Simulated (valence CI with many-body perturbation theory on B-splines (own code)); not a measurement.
Results of a calculation; reference values are marked as such.
Hs94+: input, log and results

Level of theory: valence CI with perturbative core correlation (CI+MBPT): four valence electrons over a frozen Dirac-Fock core [Ne], a basis of 11 s, 11 p, 9 d, 7 f, 5 g, 2 h, 1 i functions for each j, with the one-electron correlation potential Σ1 (screened to all orders), the two-electron term Σ2, the three-electron term Σ3, Breit, model QED; selected single and double excitations, second order for the rest (own B-spline code, finite nucleus).

Command, and the settings that its task file holds:

```sh
python run_cv.py task.json out
```

```
atom Hs  Z=108  mass_number=269  rms_radius_fm=5.9666
core [Ne]
valence 3s2 3p2
avg = 1
basis = L
breit = 1
cap = 40000
capref = 1200
cscale = 1
de = 0.0
dress = 0
eps = 2e-08
h = 0.27
hh = 1
l2 = 3
lcore = 6
maxit = 60
n2 = 5
natural = 1
nlev = 60
nno = [7, 7, 6, 5, 4, 2, 1]
nroot = 26
nsp = [4, 4, 3, 2, 1, 0, 0]
pt2 = 1
qed = 1
rpa = 1
s1 = 1
s2 = 1
s3 = 1
screen = 1
tol = 2e-05
```

Roughly how long does this run take on one core of Arm Neoverse V1, and how much memory?

3.3 min on 1 thread of Arm Neoverse V1, on a shared host, peak memory 1.1 GiB.

Log. The first blocks belong to the next ion, which gives the ionisation energy. Fields: 2J, parity (1 odd), roots, reference size, generating configurations, candidates as configurations/state functions, variational space P, stored matrix elements, Davidson steps; e2 is the range of second-order energies in hartree. The first line gives the box (bohr), its intervals, the orbitals and the steps of their self-consistent field. Window is the range of levels sought, series limit the energy at which the first omitted orbital would enter, core excitation an estimate of the first excitation out of the core, left out the lowest levels not solved, and shifts from estimates the range by which levels moved from their first estimate, all in cm⁻¹.

```
rmax 1.2 intervals 53 orbitals 81 references ['3s2 3p2', '3s2 3p 3d', '3s 3p3', '3s2 3d2', '3s 3p2 3d'] scf 2 t 0.9
2J=1 par=1 roots 2 ref 37 generators 2 cand 2875/4168 P 1899/2861 nnz 1.6e+06 it 5
2J=1 par=1 roots 2 ref 37 generators 3 cand 2166/3142 P 2262/3400 nnz 2.1e+06 it 4
   second order: generators 7 cand 3030/4625 e2 -0.00001 -0.00000
reference levels 696, estimated 177, window 48417787 1/cm; series limit 111745145, core excitation 139473279
2J=0 par=0 roots 9 ref 34 generators 9 cand 13660/22862 P 5172/8000 nnz 4.1e+06 it 5
2J=0 par=0 roots 9 ref 34 generators 12 cand 11704/20999 P 9691/16435 nnz 1.6e+07 it 5
   second order: generators 20 cand 11175/21598 e2 -0.00003 -0.00000
2J=2 par=0 roots 11 ref 65 generators 6 cand 14959/63598 P 2595/7998 nnz 5.8e+06 it 5
2J=2 par=0 roots 11 ref 65 generators 11 cand 15920/64978 P 10037/39590 nnz 1.1e+08 it 8
   second order: generators 17 cand 9967/39385 e2 -0.00004 -0.00001
2J=4 par=0 roots 17 ref 89 generators 13 cand 20854/110831 P 2504/7999 nnz 5.9e+06 it 6
2J=4 par=0 roots 17 ref 89 generators 19 cand 19271/105419 P 9071/39993 nnz 1e+08 it 9
   second order: generators 27 cand 15610/89516 e2 -0.00052 -0.00017
2J=4 par=1 roots 11 ref 96 generators 10 cand 19336/101581 P 2412/7998 nnz 6.3e+06 it 4
2J=4 par=1 roots 11 ref 96 generators 14 cand 19224/105118 P 9223/40000 nnz 1e+08 it 6
   second order: generators 22 cand 12413/73116 e2 -0.00062 -0.00007
2J=2 par=1 roots 10 ref 79 generators 9 cand 17617/70620 P 2916/7997 nnz 5.7e+06 it 5
2J=2 par=1 roots 10 ref 79 generators 14 cand 17212/71307 P 10770/38306 nnz 8.9e+07 it 7
   second order: generators 21 cand 9358/40998 e2 -0.00011 -0.00001
2J=6 par=1 roots 7 ref 83 generators 8 cand 19564/112838 P 2515/7997 nnz 5.8e+06 it 6
2J=6 par=1 roots 7 ref 83 generators 11 cand 19402/117784 P 9012/39996 nnz 1e+08 it 7
   second order: generators 19 cand 15831/104054 e2 -0.00052 -0.00011
2J=6 par=0 roots 10 ref 64 generators 5 cand 16683/102186 P 2011/8000 nnz 6.5e+06 it 5
2J=6 par=0 roots 10 ref 64 generators 9 cand 18328/107225 P 7531/39999 nnz 1.2e+08 it 8
   second order: generators 14 cand 14308/85507 e2 -0.00032 -0.00015
2J=0 par=1 roots 5 ref 30 generators 6 cand 13619/22600 P 4972/7999 nnz 4.6e+06 it 4
2J=0 par=1 roots 5 ref 30 generators 9 cand 11813/20733 P 8292/14046 nnz 1.3e+07 it 5
   second order: generators 14 cand 8493/14686 e2 -0.00003 -0.00001
2J=8 par=0 roots 6 ref 44 generators 6 cand 17183/107094 P 2455/7998 nnz 6.4e+06 it 5
2J=8 par=0 roots 6 ref 44 generators 8 cand 17087/106523 P 8073/39998 nnz 1.2e+08 it 7
   second order: generators 16 cand 15768/99833 e2 -0.00018 -0.00006
2J=8 par=1 roots 2 ref 54 generators 4 cand 15796/94462 P 2107/7979 nnz 6.4e+06 it 4
2J=8 par=1 roots 2 ref 54 generators 4 cand 14509/89023 P 7090/34347 nnz 9.1e+07 it 5
   second order: generators 8 cand 13716/84881 e2 -0.00014 -0.00004
2J=10 par=0 roots 2 ref 17 generators 2 cand 8316/46740 P 2039/7996 nnz 9.5e+06 it 4
2J=10 par=0 roots 2 ref 17 generators 5 cand 12795/81180 P 4684/22714 nnz 6.2e+07 it 5
   second order: generators 5 cand 10150/66462 e2 -0.00006 -0.00005
2J=10 par=1 roots 1 ref 26 generators 2 cand 8587/52159 P 2102/7998 nnz 7.9e+06 it 4
2J=10 par=1 roots 1 ref 26 generators 3 cand 11580/77296 P 4117/19361 nnz 4.4e+07 it 5
   second order: generators 5 cand 13112/79144 e2 -0.00008 -0.00008
left out: unestimated 70320576, estimated 51323488, shifts from estimates -24 to 198
operators 0.8
```

The Davidson iterations converged.

The last digits are not significant, and no measured levels were compared; by estimate large intervals hold to a few tenths of a per cent, small ones and those within an open d or f shell to about a per cent.

- Valence energy: -2639.392 hartree
- Ionisation energy: 17464 eV (NIST: 17500 ± 400 eV (theoretical))
- Reference configurations for the orbitals: 3s2 3p2, 3s2 3p 3d, 3s 3p3, 3s2 3d2, 3s 3p2 3d
- Radial orbitals: 81
- Box radius: 1.206 bohr
- Largest variational space: 40000
- Lowest levels: (3s^2 3p1/2^2) J=0 0.00, (3s^2 3p1/2 3p3/2) J=1 19549, (3s^2 3p1/2 3p3/2) J=2 19651, (3s 3p1/2^2 3p3/2) J=2 22124, (3s 3p1/2^2 3p3/2) J=1 22390, (3s^2 3p1/2 3d3/2) J=2 22421, (3s^2 3p1/2 3d3/2) J=1 23150, (3s 3p1/2^2 3d3/2) J=1 25068, (3s 3p1/2^2 3d3/2) J=2 25174, (3s^2 3p1/2 3d5/2) J=2 26414, (3s^2 3p1/2 3d5/2) J=3 26452, (3s 3p1/2^2 3d5/2) J=3 29001, (3s 3p1/2^2 3d5/2) J=2 29203, (3s^2 3p3/2^2) J=2 39331 × 10³ cm⁻¹

Levels are named by their leading jj configuration (3d3/2^4 stands for four electrons in 3d with j = 3/2), which in mixed levels can hold well under half, so a name can repeat and another be missing.
